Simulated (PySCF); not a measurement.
From one molecule to another.

First species: C₃H₁₂N₂OSi.
SMILES with atom numbers: `[CH3:1][NH:2][CH2:3][Si@@H:4]([NH2:5])[O:6][CH3:7]` (hydrogens: H8, H9, H10 on C1; H11 on N2; H12, H13 on C3; H14 on Si4; H15, H16 on N5; H17, H18, H19 on C7)

Structure used (GFN2-xTB), in Å, numbered top down from 1:
```xyz
19
C3H12N2OSi angstrom
C      2.750   -0.365   -0.450
N      2.002   -0.778    0.716
C      0.936    0.152    1.079
Si    -0.482    0.302   -0.197
N     -0.949   -1.180   -0.964
O     -1.705    0.839    0.724
C     -2.990    1.150    0.280
H      3.536   -1.094   -0.642
H      3.214    0.598   -0.237
H      2.136   -0.256   -1.356
H      1.596   -1.694    0.547
H      1.410    1.119    1.255
H      0.543   -0.180    2.043
H     -0.192    1.199   -1.322
H     -0.289   -1.684   -1.534
H     -1.526   -1.830   -0.453
H     -2.970    2.037   -0.358
H     -3.612    1.350    1.153
H     -3.417    0.324   -0.292
```

Second species: C3H12N2OSi.
SMILES: `CN(C)[Si@@H](NC)O`

Levels: CAM-B3LYP/def2-SVPD for dipole moment, HOMO energy, LUMO energy, HOMO–LUMO gap, static isotropic polarisability and electronic spatial extent ⟨r²⟩ about the centre of nuclear charge; TDDFT CAM-B3LYP/def2-SVPD for lowest singlet excitation; TDA CAM-B3LYP/def2-SVPD for lowest triplet excitation (Tamm–Dancoff); GFN2-xTB for rotational constant A and rotational constant C. Geometries: GFN2-xTB. Each species is one conformer at its optimised geometry, gas phase, non-relativistic unless stated; the electronic structure was computed with PySCF and density fitting.

The conformers computed, where there is a choice (atom-mapped SMILES and torsion angles):
- `[CH3:1][NH:2][CH2:3][Si@@H:4]([NH2:5])[O:6][CH3:7]`: C1–N2–C3–Si4 65°, N2–C3–Si4–N5 39°, C3–Si4–O6–C7 178°, H–N5–Si4–C3 -62°, H–N5–Si4–C3 78°
- `[CH3:1][NH:2][Si@@H:3]([OH:4])[N:5]([CH3:6])[CH3:7]`: C1–N2–Si3–O4 55°, N2–Si3–N5–C6 -158°, H–O4–Si3–N2 53°

```json
{"property": "dipole moment", "column X": "1.70 D", "column Y": "1.72 D"}
{"property": "HOMO energy", "column X": "-7.66 eV", "column Y": "-7.33 eV"}
{"property": "LUMO energy", "column X": "1.13 eV", "column Y": "0.98 eV"}
{"property": "HOMO–LUMO gap", "column X": "8.79 eV", "column Y": "8.31 eV"}
{"property": "lowest singlet excitation", "column X": "5.96 eV", "column Y": "5.35 eV"}
{"property": "lowest triplet excitation (Tamm–Dancoff)", "column X": "5.83 eV", "column Y": "5.15 eV"}
{"property": "static isotropic polarisability", "column X": "82.0 au", "column Y": "82.5 au"}
{"property": "electronic spatial extent ⟨r²⟩ about the centre of nuclear charge", "column X": "1131 bohr²", "column Y": "1255 bohr²"}
{"property": "rotational constant A", "column X": "3.490 GHz", "column Y": "4.522 GHz"}
{"property": "rotational constant C", "column X": "1.116 GHz", "column Y": "0.998 GHz"}
```

Q: Which column belongs to which species?

A: Column X is the second species and column Y the first. The first has 19 atoms and 66 electrons, the second 19 and 66.

Q: How does each property change from the first species to the second?

A: dipole moment -0.02 D; HOMO energy -0.33 eV; LUMO energy +0.15 eV; HOMO–LUMO gap +0.48 eV; lowest singlet excitation +0.61 eV; lowest triplet excitation (Tamm–Dancoff) +0.68 eV; static isotropic polarisability -0.5 au; electronic spatial extent ⟨r²⟩ about the centre of nuclear charge -124 bohr²; rotational constant A -1.032 GHz; rotational constant C +0.118 GHz.

On the first: The dipole equals about 5.7 × 10⁻³⁰ C·m (1 D = 3.33564 × 10⁻³⁰ C·m). A dipole of 1.72 D is allowed in C1, and pure rotational transitions are dipole-allowed.

On the second: The principal polarisabilities are 71.8, 79.3 and 94.8 au; their mean is the isotropic value. The polarisability is 12.15 Å³ as a volume (1 au = 0.148185 Å³), or 1.24 au for each of the 66 electrons.

Time and hardware: of two timed runs behind this (TDDFT CAM-B3LYP/def2-SVPD; inputs of 19 atoms), the shorter needed 88 s of wall time and the longer 92 s, on one thread of Arm Neoverse V2. The hosts were shared with other jobs, which can slow a run.
